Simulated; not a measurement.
The numbers below are computed, except where a source is named.
At+, configuration [Hg] 6p4 (the NIST ground configuration).

Code: a radial shooting solver on a logarithmic mesh with Libxc functionals. Model: scalar-relativistic Kohn-Sham, PBE, spin-polarised, spherical densities, finite nucleus; open shells are filled with parallel spins first (spin-orbit coupling, left out, can overturn this in heavy ions); Fermi nuclear charge, rms radius 5.5391 fm; hard spherical wall at 8 bohr.

Energy parts (Ry):
part                        energy
total                  -45719.1529
kinetic                 52193.8927
electron-nucleus      -114472.3545
Hartree                 17380.8687
exchange-correlation     -821.5598

Orbitals (lengths in bohr, moments of r in powers of bohr; <r^-3> diverges for s and p1/2; r(90%) holds 90 % of the orbital's charge):
| orbital | occ. | eigenvalue (Ry) | r(90%) | <r^-3> | <r^4> | <r> |
|---|---|---|---|---|---|---|
| 1s up | 1 | -7046.031 | 0.0281 | - | 2.954e-07 | 0.01529 |
| 1s down | 1 | -7046.028 | 0.0281 | - | 2.954e-07 | 0.01529 |
| 2s up | 1 | -1278.044 | 0.100 | - | 0.00004198 | 0.06431 |
| 2s down | 1 | -1278.043 | 0.100 | - | 0.00004198 | 0.06431 |
| 2p up | 3 | -1087.553 | 0.0961 | 34170 | 0.00003569 | 0.05883 |
| 2p down | 3 | -1087.551 | 0.0961 | 34170 | 0.00003569 | 0.05883 |
| 3s up | 1 | -312.3377 | 0.243 | - | 0.001496 | 0.1659 |
| 3s down | 1 | -312.3360 | 0.243 | - | 0.001496 | 0.1659 |
| 3p up | 3 | -258.2629 | 0.252 | 8038 | 0.001698 | 0.1685 |
| 3p down | 3 | -258.2609 | 0.252 | 8037 | 0.001698 | 0.1685 |
| 3d up | 5 | -205.5056 | 0.237 | 952.5 | 0.001304 | 0.1528 |
| 3d down | 5 | -205.5038 | 0.237 | 952.5 | 0.001304 | 0.1528 |
| 4s up | 1 | -74.06339 | 0.520 | - | 0.03185 | 0.3633 |
| 4s down | 1 | -74.06051 | 0.520 | - | 0.03184 | 0.3633 |
| 4p up | 3 | -56.34538 | 0.562 | 2018 | 0.04308 | 0.3884 |
| 4p down | 3 | -56.34231 | 0.562 | 2018 | 0.04308 | 0.3884 |
| 4d up | 5 | -36.57890 | 0.603 | 213.6 | 0.05655 | 0.4064 |
| 4d down | 5 | -36.57545 | 0.603 | 213.6 | 0.05653 | 0.4064 |
| 4f up | 7 | -14.95527 | 0.657 | 44.99 | 0.08088 | 0.4177 |
| 4f down | 7 | -14.95140 | 0.657 | 45.00 | 0.08084 | 0.4177 |
| 5s up | 1 | -14.35488 | 1.12 | - | 0.6897 | 0.7888 |
| 5s down | 1 | -14.34657 | 1.12 | - | 0.6893 | 0.7888 |
| 5p up | 3 | -9.24619 | 1.28 | 409.0 | 1.189 | 0.8951 |
| 5p down | 3 | -9.23812 | 1.28 | 409.1 | 1.184 | 0.8947 |
| 5d up | 5 | -3.57370 | 1.67 | 30.83 | 3.400 | 1.123 |
| 5d down | 5 | -3.55543 | 1.66 | 31.07 | 3.302 | 1.118 |
| 5f up | 0 | 0.07974 | 6.08 | 0.1806 | 536.5 | 4.212 |
| 5f down | 0 | 0.13373 | 6.19 | 0.1517 | 596.1 | 4.379 |
| 6s up | 1 | -2.08224 | 2.77 | - | 25.73 | 1.927 |
| 6s down | 1 | -1.99383 | 2.76 | - | 25.38 | 1.915 |
| 6p up | 3 | -1.10508 | 3.60 | 45.30 | 71.84 | 2.462 |
| 6p down | 1 | -1.00429 | 3.66 | 45.29 | 76.41 | 2.484 |
| 6d up | 0 | -0.26658 | 5.60 | 1.732 | 383.9 | 3.881 |
| 6d down | 0 | -0.20314 | 5.73 | 1.465 | 425.3 | 4.006 |
| 7s up | 0 | -0.37438 | 5.98 | - | 551.4 | 4.369 |
| 7s down | 0 | -0.33120 | 6.02 | - | 570.9 | 4.419 |

The highest occupied level is 6p down at -13.664 eV. The spin density at the nucleus is -14.19 e/bohr^3 (1s -0.98, 2s 0.33, 3s 0.34, 4s 0.17, 5s 0.90, 6s -14.95). The pressure on the wall is 0.0243 GPa. The density falls to 0.001 e/bohr^3 at r = 4.31 bohr. Spin moment in Bohr magnetons: 2.

Timing: the run behind this took 0.39 s of wall time on one thread (processor not recorded).
